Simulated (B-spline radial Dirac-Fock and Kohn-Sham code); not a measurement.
**Binding energies of Cf⁴¹⁺**

System: californium as Cf⁴¹⁺, [Kr] 4d10 4f11; nuclear rms radius 5.8435 fm (A = 251).

Method: Dirac-Fock (average of configuration) total-energy differences with a finite nucleus, the Breit interaction including its frequency dependence, and self-energy and vacuum-polarisation corrections. Computed with an atomic code on a B-spline grid. Correlation energy is missing from these numbers. Energies are counted from the vacuum level.

All terms are in eV, carry their sign (relaxation lowers the binding energy) and add up to the binding energy; ⟨r⟩ is the mean radius of the orbital in the initial state.

```
subshell  −ε (Koopmans)  relaxation    Breit  self-energy  vacuum polarisation  binding energy  ⟨r⟩ (bohr)
       K       137547.4      -87.72  -599.25      -443.94               122.14        136538.6       0.012
      L1        27776.9      -44.31   -77.66       -76.09                20.42         27599.2       0.051
      L2        26877.2      -50.42  -128.42        -9.34                 3.06         26692.1       0.041
      L3        21601.2      -43.21   -65.23        -7.22                -0.55         21484.9       0.052
      M1         8356.7      -18.35   -16.55       -18.07                 4.88          8308.6       0.133
      M2         7947.6      -19.92   -27.29        -2.78                 0.83          7898.4       0.125
      M3         6692.5      -16.49   -13.27        -2.06                -0.16          6660.5       0.144
      M4         6061.6      -19.87   -12.22         0.95                -0.18          6030.3       0.124
      M5         5817.9      -18.75    -8.36         0.35                -0.17          5791.0       0.130
      N1         3278.8       -3.84    -4.71        -5.21                 1.41          3266.4       0.283
      N2         3089.2       -4.07    -7.54        -0.78                 0.25          3077.1       0.280
      N3         2729.2       -2.99    -3.48        -0.59                -0.05          2722.1       0.313
      N4         2430.7       -3.37    -2.93         0.24                -0.05          2424.6       0.304
      N5         2363.8       -3.04    -1.90         0.08                -0.05          2358.9       0.314
    N6,7         1975.5       -3.76    -0.67         0.18                -0.03          1971.2       0.295
```

For the deepest level, K (1s), the Breit terms make up -0.439 % of the binding energy, QED -0.236 % and orbital relaxation -0.064 %.

Going to the tabulated ground configuration of the next ion removes an electron from N6,7 (4f), computed at 1971.2 eV. NIST lists 1880 ± 100 eV as the ionisation energy of this species (theoretical), -91.21 eV from the computed value, within the stated uncertainty.
